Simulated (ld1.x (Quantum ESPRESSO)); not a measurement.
Scattering properties, PAW potential for Fe (Z = 26)

ld1.x (Quantum ESPRESSO) 7.5 input, shortened:

```
&input
   title='Fe', zed=26., rel=2, dft='PBE', iswitch=3,
   config='[Ar] 3d6 4s2 4p0', rel_dist='average'
 /
 &inputp
   pseudotype=3, lpaw=.true., tm=.true., lloc=-1, rcloc=1.65,
   nlcc=.true., new_core_ps=.true.,
   which_augfun='PSQ', rmatch_augfun_nc=.true.
 /
6
3S  1  0   2.00   0.00  1.45  1.60  0.0
4S  2  0   2.00   0.00  1.45  1.60  0.0
3P  2  1   6.00   0.00  1.20  1.50  0.0
4P  3  1   0.00   0.00  1.20  1.50  0.0
3D  3  2   6.00   0.00  1.40  1.75  0.0
3D  3  2   0.00   0.85  1.40  1.75  0.0
 &test
   configts(1)='3s2 3p6 3d6 4s2 4p0'
 /
```

Open shells are filled in proportion to 2j + 1 (rel_dist='average').

The phase is arctan(r·u′/u) with u = r·R(r), unwrapped; energies in Ry, scanned from -9 to 5 Ry. A pole is an energy at which the radial function vanishes at the test radius. The pseudo phase is shifted by a multiple of π to meet the all-electron one at the reference energy, and phase errors are pseudo minus all-electron; the curves can meet again beyond the range given. Levels narrower than the energy grid can be missing from the lists of poles.

**Question.** For each channel, where are the poles, and over which energies does the pseudopotential scatter like the atom?

**Answer.**

```
channel  radius (bohr)  reference energy (Ry)  poles, all-electron  poles, pseudo  unbroken range about the reference energy with phases within 0.05 rad  phase error 1 Ry above the reference energy (rad)
      s           1.89                  -0.39                -6.80    -6.80, 3.61                                                              below 0.6                                             -0.044
   p1/2           1.89                  -0.10                -4.30          -4.30                                                        the whole range                                             -0.001
   p3/2           1.89                  -0.10                -4.17          -4.18                                                        the whole range                                             -0.001
   d3/2           1.89                  -0.56                -0.03          -0.03                                                        the whole range                                             +0.000
   d5/2           1.89                  -0.55                -0.02          -0.02                                                        the whole range                                             -0.000
```

The ghost test of this file was not conclusive.

Phases in the d3/2 channel:

```
E (Ry)  all-electron  pseudo
 -9.00         1.396   1.396
 -8.52         1.391   1.391
 -8.04         1.386   1.386
 -7.56         1.380   1.380
 -7.08         1.374   1.374
 -6.60         1.367   1.367
 -6.12         1.359   1.359
 -5.64         1.350   1.350
 -5.16         1.339   1.339
 -4.68         1.327   1.327
 -4.20         1.313   1.313
 -3.72         1.295   1.295
 -3.24         1.273   1.273
 -2.76         1.242   1.242
 -2.28         1.198   1.198
 -1.80         1.121   1.121
 -1.32         0.943   0.943
 -0.84         0.118   0.118
 -0.36        -1.335  -1.335
  0.12        -1.631  -1.631
  0.60        -1.749  -1.749
  1.08        -1.832  -1.832
  1.56        -1.912  -1.912
  2.04        -2.006  -2.006
  2.52        -2.139  -2.139
  3.00        -2.352  -2.352
  3.48        -2.727  -2.727
  3.96        -3.306  -3.305
  4.44        -3.837  -3.835
  4.92        -4.153  -4.150
```

Cost: the calculation behind this took 3 s of wall time on one thread (processor not recorded).
